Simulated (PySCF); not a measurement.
**CH7ClGe2O**

CH7ClGe2O is a small molecule, neutral, singlet. The structure, one conformer, was relaxed in the gas phase by PBE0-D3(BJ)/def2-SVP. No frequency run checks that it is a minimum.

SMILES: [CH3][GeH]([Cl])[O][GeH3]

```xyz
12

Ge    0.731    0.739   -0.512
C    -0.940    1.606   -0.950
O     0.524   -1.007   -0.429
Ge    0.155   -2.046    0.976
Cl    1.302    1.390    1.488
H     1.912    1.030   -1.447
H    -1.682    1.378   -0.172
H    -0.800    2.694   -1.003
H    -1.308    1.238   -1.919
H    -0.256   -3.395    0.366
H     1.412   -2.187    1.851
H    -1.007   -1.426    1.776
```
(Å; atoms numbered from 1)

Shieldings: GIAO PBE0/pcSseg-1. Shifts are against computed references at the same level: C TMS (σ 184.4 ppm), H TMS (σ 31.27 ppm). Core levels by delta-SCF with SCAN, pcX-2 on the ionised atom and pcseg-1 elsewhere, spin-free X2C (2p3/2 is the spin-free 2p value less a third of a first-order spin-orbit splitting); from the vacuum level, for chosen atoms.

Question: Give the NMR and core-level values of the distinct atoms.

Answer: 
```csv
atoms,bonded to,σ (ppm),δ (ppm),core level (eV)
Ge1,1 C + 1 Cl + 1 O + 1 H,1236.0,-,-
C2,1 Ge + 3 H,177.7,6.7,1s 290.74
O3,2 Ge,298.1,-,1s 537.06
Ge4,1 O + 3 H,1415.0,-,-
Cl5,1 Ge,903.3,-,2p3/2 205.32
H6,1 Ge,25.32,5.95,-
H7 H8 H9,1 C,30.54,0.73,-
H10 H11 H12,1 Ge,26.11,5.16,-
```

Values are those of this one static structure, with the three H of a rotating XH3 group averaged; atoms that internal rotation interchanges would show their mean in an NMR spectrum.

Question: By CAM-B3LYP/def2-SVPD (TDDFT singlets, Tamm-Dancoff triplets, ionisation by delta-SCF), where does absorption start, and what does vertical ionisation take?

Answer: The lowest singlet lies at 6.93 eV (f 0.013), the strongest of the first 6 at 7.81 eV (f 0.047), the lowest triplet at 6.48 eV; vertical ionisation takes 10.32 eV.

Shieldings and excitations lack spin-orbit coupling, which matters at and next to atoms heavier than Zn.

Run times: 3 timed runs behind this (inputs of 12 atoms) took 29 s to 5.1 min of wall time each, on one thread of Arm Neoverse V1. For example: PBE0/pcSseg-1 NMR shielding, 48 s; TDDFT CAM-B3LYP/def2-SVPD, 5.1 min. The times give a sense of scale, and aren't a controlled comparison. The hosts were shared, so the times are rough.
